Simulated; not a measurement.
Reactions of `FC=CC(F)(F)F`.

Isolated molecules relaxed with PBE0-D4/def2-TZVP; ΔE leaves out vibrations. CCSD(T)/CBS adds triple-zeta CCSD(T) − MP2 to the extrapolated MP2 energy (def2 sets, frozen cores). This one scheme is used for every species, atoms too. Double bonds are as drawn, so ΔE can hold a change between cis and trans. DFT in def2-TZVPP. B3LYP here is the variant with VWN-RPA as its local correlation; programs differ in this. Open shells (•) are unrestricted, without spin–orbit coupling. Spin–orbit coupling would lower the free atoms: a little for C, F. One conformer a species, not always the lowest.

```csv
reaction,CCSD(T)/CBS(def2) (kJ/mol)
`F/C=C/C(F)(F)F` + H₂S → `FC(F)(F)S` + `C=CF`,38
`F/C=C/C(F)(F)F` + H₂O → `OC(F)(F)F` + `C=CF`,?
`F/C=C/C(F)(F)F` → `F/C=C(\F)C(F)F`,77
`F/C=C/C(F)(F)F` + H₂ → `F/C=C/C(F)F` + H–F,?
`F/C=C/C(F)(F)F` + H₂ → `C=CC(F)(F)F` + H–F,-106
`F/C=C/C(F)(F)F` + HCl → `F/C=C/Cl` + `FC(F)F`,48
`F/C=C/C(F)(F)F` → `C=C(F)C(F)(F)F`,?
`F/C=C/C(F)(F)F` → 3 C• + 4 F• + 2 H•,3806
`F/C=C/C(F)(F)F` → `FC1(F)CC1(F)F`,116
`F/C=C/C(F)(F)F` → `F/C=C/F` + `F[C]F`,325
```

Fill in the missing values. (Best estimate.)

The calculation gave: `F/C=C/C(F)(F)F` + H₂O → `OC(F)(F)F` + `C=CF`: +2.9 kJ/mol; `F/C=C/C(F)(F)F` + H₂ → `F/C=C/C(F)F` + H–F: -50.1 kJ/mol; `F/C=C/C(F)(F)F` → `C=C(F)C(F)(F)F`: +7.1 kJ/mol.

Largest T1 diagnostic: 0.017, for `F[C]F`.

Wall-clock times of runs on species here (2 to 9 atoms): PBE0-D4/def2-TZVPP single point (18 runs), 0.05 to 5.5 s each on 2 to 4 threads; PBE0-D4/def2-TZVP vibrational analysis (18 runs), 0.15 s to 2.6 min each on 2 to 4 threads, plus one NVIDIA H100 GPU for one of the runs. They ran on various AMD EPYC, Arm Neoverse and Intel Xeon processors (where recorded). Some hosts and some GPUs were shared, so the times are rough. The program was a development build.
